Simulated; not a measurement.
Reactions of `C[S][Sn][S]C`.

Isolated molecules relaxed with PBE0-D4/def2-TZVP; ΔE leaves out vibrations. CCSD(T)/CBS adds triple-zeta CCSD(T) − MP2 to the extrapolated MP2 energy (def2 sets, frozen cores). This one scheme is used for every species. DFT in def2-TZVPP. Elements past krypton have def2 core potentials. For Br, Ge, Sn outer-core shells are correlated without core-valence functions, which leaves a few kJ/mol of doubt a bond. Scalar relativity is left out up to krypton. One conformer a species, not always the lowest.

```json
{"reaction": "`C[S][Sn][S]C` + anisole → `C[O][Sn][S]C` + `CSc1ccccc1`", "PBE0-D4 (kcal/mol)": "5.6", "ωB97X-V (kcal/mol)": "3.3"}
{"reaction": "`C[S][Sn][S]C` + `N[Si]N` → `C[S][Sn][NH2]` + `CS[Si]N`", "PBE0-D4 (kcal/mol)": "9.1", "ωB97X-V (kcal/mol)": "8.4"}
{"reaction": "`C[S][Sn][S]C` + `CCBO[SiH3]` → `C[S][Sn][O][SiH3]` + `CCBSC`", "PBE0-D4 (kcal/mol)": "9.3", "ωB97X-V (kcal/mol)": "7.8"}
{"reaction": "`C[S][Sn][S]C` + `N[SiH]([SiH3])Cl` → `CN[SiH]([SiH3])Cl` + `C[S][Sn][SH]`", "PBE0-D4 (kcal/mol)": "0.2", "ωB97X-V (kcal/mol)": "-0.5"}
{"reaction": "`C[S][Sn][S]C` + `C[O][Ge][OH]` → `C[O][Ge][O]C` + `C[S][Sn][SH]`", "PBE0-D4 (kcal/mol)": "4.8", "ωB97X-V (kcal/mol)": "3.6"}
{"reaction": "`C[S][Sn][S]C` + `C=CC(F)Cl` → `C=C(C)C(F)Cl` + `C[S][Sn][SH]`", "PBE0-D4 (kcal/mol)": "-12.3", "ωB97X-V (kcal/mol)": "-12.7"}
{"reaction": "`C[S][Sn][S]C` + `OB(F)Br` → `COB(F)Br` + `C[S][Sn][SH]`", "PBE0-D4 (kcal/mol)": "4.1", "ωB97X-V (kcal/mol)": "2.5"}
```

(1) Give the CCSD(T)/CBS values in the same order. (Best estimate.)

Largest T1 diagnostic: 0.016, for `C[O][Sn][S]C`.

Results:

(1) Computed: 2.6, 9.3, 8.6, 0.7, 5.3, -12.1, 4.1 kcal/mol.

Wall-clock times of runs on species here (5 to 16 atoms): PBE0-D4/def2-TZVPP single point (19 runs), 0.95 to 12 s each on 2 to 4 threads, plus one NVIDIA H100 GPU for 4 of the runs; PBE0-D4/def2-TZVP vibrational analysis (12 runs), 27 s to 6.6 min each on 2 to 4 threads, plus one NVIDIA H100 GPU for 2 of the runs. They ran on various AMD EPYC, Arm Neoverse and Intel Xeon processors (where recorded). Some hosts and some GPUs were shared, and the program was a development build.
